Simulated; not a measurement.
Species: the radium ion Ra7+. Configuration: [Hg] 6p1. All-electron calculation, scalar-relativistic Kohn-Sham, SCAN, spin-polarised, spherical densities, finite nucleus; open shells are filled with parallel spins first (spin-orbit coupling, left out, can overturn this in heavy ions); meta-GGA in the generalised Kohn-Sham scheme; Fermi nuclear charge, rms radius 5.7211 fm. Program: a radial shooting solver on a logarithmic mesh with Libxc functionals.

Radial electron density D(r) = 4 pi r^2 rho(r):

```
   r/bohr * D(r) (the largest magnitude, 171, reaches the edge; | marks zero)
 0.001832 |           *
 0.002116 |              *
 0.002443 |                *
 0.002822 |                   *
 0.003285 |                      *
 0.003794 |                          *
 0.004381 |                             *
  0.00506 |                                *
  0.00589 |                                   *
 0.006803 |                                     *
 0.007856 |                                       *
 0.009073 |                                       *
  0.01048 |                                       *
   0.0122 |                                      *
  0.01409 |                                    *
  0.01627 |                                   *
  0.01879 |                                   *
  0.02187 |                                    *
  0.02526 |                                       *
  0.02918 |                                           *
  0.03369 |                                                *
  0.03891 |                                                    *
   0.0453 |                                                      *
  0.05232 |                                                    *
  0.06042 |                                                *
  0.06978 |                                            *
  0.08123 |                                          *
  0.09382 |                                             *
   0.1083 |                                                 *
   0.1251 |                                                   *
   0.1445 |                                                 *
   0.1682 |                                         *
   0.1943 |                                 *
   0.2244 |                              *
   0.2591 |                                *
   0.3017 |                                    *
   0.3484 |                                  *
   0.4024 |                            *
   0.4647 |                    *
   0.5366 |              *
   0.6247 |           *
   0.7215 |          *
   0.8333 |         *
   0.9623 |       *
     1.12 |    *
    1.294 |  *
    1.494 | *
    1.726 |*
    1.993 |*
     2.32 *
    2.679 *
    3.094 *
    3.574 *
     4.16 *
    4.805 *
```

D(r) has 4 maxima, at r = 0.00937, 0.0449, 0.125, 0.314 bohr, and minima at 0.0185, 0.0799, 0.224 bohr, inside which lie 1.85, 10.92, 30.13 electrons.

The run behind this took 0.27 s of wall time on one thread (processor not recorded).
